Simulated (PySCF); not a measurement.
## A survey of 17O NMR shifts

Non-relativistic, fast rotation and ring inversion assumed for equivalent nuclei, one computed conformer, isolated molecule. Shieldings: GIAO PBE0/pcSseg-1; PBE0-D3(BJ)/def2-SVP geometry; PySCF.

Shieldings were converted by a linear fit to measured shifts: 17O: δ = 263.91 − 0.892σ (rms 13.5 ppm, 141 shifts, 14.3 ppm with the 1 outlier that the fit left out vs liquid water, solution or neat liquid). A few per cent of atoms miss by over 2 rms, more outside the fitted compound classes.

Problem. Give the 17O shifts of `COCCC(=O)O`, `C=C1C(=C)[C@@H](OC)[C@@H]1F`, `CC(C)O[SiH2]C(F)(F)F`.

Solution. 
```
                                     compound               environment  δ (ppm)
[CH3:1][O:2][CH2:3][CH2:4][C:5](=[O:6])[OH:7]       O6: carbonyl oxygen    354.3
[CH3:1][O:2][CH2:3][CH2:4][C:5](=[O:6])[OH:7]  O7: acid hydroxyl oxygen    156.1
[CH3:1][O:2][CH2:3][CH2:4][C:5](=[O:6])[OH:7]          O2: ether oxygen    -17.4
                  C=C1C(=C)[C@@H](OC)[C@@H]1F              ether oxygen      1.8
                         CC(C)O[SiH2]C(F)(F)F    oxygen bonded to C, Si     18.1
```

Problem. Order these by 17O shift, lowest first.
A. OCB(F)F
B. O=C[C@@]12CC[C@@H]1C[C@@H]2F
C. CC#C[C@]1(F)CCOC1
D. C#CC(Br)=C=O

Solution. A (-44.0 ppm, alcohol oxygen), C (1.4 ppm, ether oxygen), D (352.4 ppm, carbonyl oxygen), B (578.8 ppm, aldehyde oxygen).

In solution the two oxygens of a carboxylic acid give one averaged line by proton exchange, and hydrogen bonding shields acid and N–H amide carbonyl oxygens by tens of ppm; neither is in these numbers.

Relativistic effects, spin–orbit coupling among them, are left out; they matter for the fourth-row atoms present and their neighbours.

Cost: 7 timed runs behind this (PBE0/pcSseg-1 NMR shielding; inputs of 7 to 18 atoms) took 5.6 to 67 s of wall time each (median 25 s), on one thread of Arm Neoverse N1 (where recorded). Some hosts were shared with other jobs, which can slow a run.
